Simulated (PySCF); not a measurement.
Isomers of C4H12OSi2, mass 132.043 u with the commonest isotopes. Theory: PBE0/def2-SVPD in PySCF (dipole) on a GFN2-xTB geometry, gas phase. One conformer each, none proved a minimum here; rigid rotors.

Question: Order these by rotational constant B, largest first.
A. `[CH2:1]=[CH:2][CH2:3][SiH2:4][CH2:5][O:6][SiH3:7]` with C1–C2–C3–Si4 -100°, C2–C3–Si4–C5 61°, C3–Si4–C5–O6 61°, Si4–C5–O6–Si7 179°
B. `[O:1]=[C:2]([CH2:3][SiH3:4])[CH2:5][CH2:6][SiH3:7]` with O1–C2–C3–Si4 87°, O1–C2–C5–C6 -29°, C2–C5–C6–Si7 45°
C. `[SiH3:1][CH2:2][CH2:3][O:4][C@H:5]1[CH2:6][SiH2:7]1` with Si1–C2–C3–O4 34°, C2–C3–O4–C5 -168°, C3–O4–C5–C6 75°
D. `[CH3:1][CH2:2][SiH2:3][O:4][C@@H:5]1[CH2:6][SiH2:7]1` with C1–C2–Si3–O4 -177°, C2–Si3–O4–C5 -177°, Si3–O4–C5–C6 -164°

Answer: A (991.3 MHz), C (960.7 MHz), B (853.8 MHz), D (662.7 MHz).

Question: Order these by out-of-plane moment Σ m c² = (Ia + Ib − Ic)/2, largest first.
A. `[SiH3:1][CH2:2][CH2:3][O:4][C@H:5]1[CH2:6][SiH2:7]1` with Si1–C2–C3–O4 34°, C2–C3–O4–C5 -168°, C3–O4–C5–C6 75°
B. `[CH3:1][C@@H:2]1[CH2:3][C@H:4]1[SiH2:5][O:6][SiH3:7]` with C3–C4–Si5–O6 34°
C. `[CH2:1]=[CH:2][CH2:3][SiH2:4][CH2:5][O:6][SiH3:7]` with C1–C2–C3–Si4 -100°, C2–C3–Si4–C5 61°, C3–Si4–C5–O6 61°, Si4–C5–O6–Si7 179°
D. `[CH3:1][CH2:2][SiH2:3][O:4][C@@H:5]1[CH2:6][SiH2:7]1` with C1–C2–Si3–O4 -177°, C2–Si3–O4–C5 -177°, Si3–O4–C5–C6 -164°
E. `[SiH3:1][O:2][SiH2:3][CH:4]1[CH2:5][CH2:6][CH2:7]1` with Si1–O2–Si3–C4 -4°, O2–Si3–C4–C5 171°, Si3–C4–C5–C6 -104°, C4–C5–C6–C7 -13°, C5–C6–C7–C4 13°, Si3–C4–C7–C6 104°
F. `[CH3:1][SiH2:2][CH2:3][O:4][C@@H:5]1[CH2:6][SiH2:7]1` with C1–Si2–C3–O4 179°, Si2–C3–O4–C5 -177°, C3–O4–C5–C6 159°
G. `[O:1]=[C:2]([CH2:3][SiH3:4])[CH2:5][CH2:6][SiH3:7]` with O1–C2–C3–Si4 87°, O1–C2–C5–C6 -29°, C2–C5–C6–Si7 45°

Answer: G (57.36 u·Å²), B (43.14 u·Å²), D (41.88 u·Å²), C (35.75 u·Å²), A (35.05 u·Å²), F (28.74 u·Å²), E (27.81 u·Å²).

Question: Order these by dipole moment, largest first.
A. `[CH3:1][CH2:2][SiH2:3][O:4][C@@H:5]1[CH2:6][SiH2:7]1` with C1–C2–Si3–O4 -177°, C2–Si3–O4–C5 -177°, Si3–O4–C5–C6 -164°
B. `[SiH3:1][CH2:2][CH2:3][O:4][C@H:5]1[CH2:6][SiH2:7]1` with Si1–C2–C3–O4 34°, C2–C3–O4–C5 -168°, C3–O4–C5–C6 75°
C. `[CH3:1][SiH2:2][CH2:3][O:4][C@@H:5]1[CH2:6][SiH2:7]1` with C1–Si2–C3–O4 179°, Si2–C3–O4–C5 -177°, C3–O4–C5–C6 159°
D. `[O:1]=[C:2]([CH2:3][SiH3:4])[CH2:5][CH2:6][SiH3:7]` with O1–C2–C3–Si4 87°, O1–C2–C5–C6 -29°, C2–C5–C6–Si7 45°
E. `[CH2:1]=[CH:2][CH2:3][SiH2:4][CH2:5][O:6][SiH3:7]` with C1–C2–C3–Si4 -100°, C2–C3–Si4–C5 61°, C3–Si4–C5–O6 61°, Si4–C5–O6–Si7 179°
F. `[SiH3:1][O:2][SiH2:3][CH:4]1[CH2:5][CH2:6][CH2:7]1` with Si1–O2–Si3–C4 -4°, O2–Si3–C4–C5 171°, Si3–C4–C5–C6 -104°, C4–C5–C6–C7 -13°, C5–C6–C7–C4 13°, Si3–C4–C7–C6 104°

Answer: D (4.14 D), B (1.78 D), C (1.45 D), F (1.01 D), E (0.67 D), A (0.28 D).

```csv
SMILES,point group,Ia (u·Å²),Ib (u·Å²),Ic (u·Å²),κ,μa (D),μb (D),μc (D)
O=C(C[SiH3])CC[SiH3],C1,136.72,591.90,613.89,-0.98,3.32,2.16,1.22
[SiH3]O[SiH2]C1CCC1,C1,126.14,586.37,656.90,-0.94,0.69,0.62,0.40
[SiH3]CCO[C@H]1C[SiH2]1,C1,154.87,526.07,610.85,-0.89,1.00,1.41,0.40
CC[SiH2]O[C@@H]1C[SiH2]1,C1,92.82,762.66,771.72,-1.00,0.27,0.04,0.05
C=CC[SiH2]CO[SiH3],C1,210.71,509.81,649.02,-0.74,0.13,0.09,0.65
C[C@@H]1C[C@H]1[SiH2]O[SiH3],C1,182.56,510.34,606.62,-0.84,0.79,0.47,0.14
C[SiH2]CO[C@@H]1C[SiH2]1,C1,103.21,761.42,807.16,-0.98,0.05,1.15,0.89
```

Run times: 7 timed runs behind this (TDDFT PBE0/def2-SVPD; inputs of 19 atoms) needed 54 s to 2.6 min of wall time each (median 60 s), on one thread of various Arm Neoverse and Intel Xeon processors (where recorded). Some hosts were shared, so the times are rough.
